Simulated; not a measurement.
`[SiH3]/C=[CH]\[GaH2]` + `BN[SiH2]C` → `BN([SiH3])[SiH2]C` + `C=[CH][GaH2]`  (ligand exchange at the Si–C bond)

Calculated with an electronic-structure code (gas phase, PBE0-D4/def2-TZVP geometries, no zero-point term in ΔE). CCSD(T)/CBS adds triple-zeta CCSD(T) − MP2 to the extrapolated MP2 energy (def2 sets, frozen cores). This one scheme is used for every species. Functionals use def2-TZVPP. B3LYP here is the variant with VWN-RPA as its local correlation; programs differ in this. For Ga outer-core shells are correlated without core-valence functions, which leaves a few kJ/mol of doubt a bond. Scalar relativity is left out up to krypton. One conformer a species, not always the lowest.

```tsv
level	ΔE (kJ/mol)
B97M-V	-40.8
B3LYP-D4	-46.0
revPBE	-32.9
CAM-B3LYP	-45.8
```

What does CCSD(T)/CBS give? (Best estimate.)

The program gave: -45.3 kJ/mol. The listed levels differ from it by 4.5, -0.7, 12.4, -0.5 kJ/mol.

Largest T1 diagnostic among the species: 0.013.

From BLYP to BHLYP (50 % exact exchange), in def2-TZVPP and without D4, ΔE moves by −9.2 kJ/mol. In def2-TZVPP, CCSD(T) changes the Hartree–Fock value by +17.7 kJ/mol (the triples alone add +2.4 kJ/mol) and MP2 changes it by +14.9 kJ/mol.

CCSD(T)/CBS has its own doubt, a few kJ/mol and more with outer-core shells, so smaller differences from it don't rank the levels.

Wall times of runs on species here: PBE0-D4/def2-TZVP vibrational analysis (4 runs), 51 s to 3.8 min each. They ran on 2 to 4 threads of AMD EPYC 7R13 or Arm Neoverse V2 (where recorded), plus one NVIDIA H100 GPU for one of the runs. Some shared hosts and GPUs; development build.
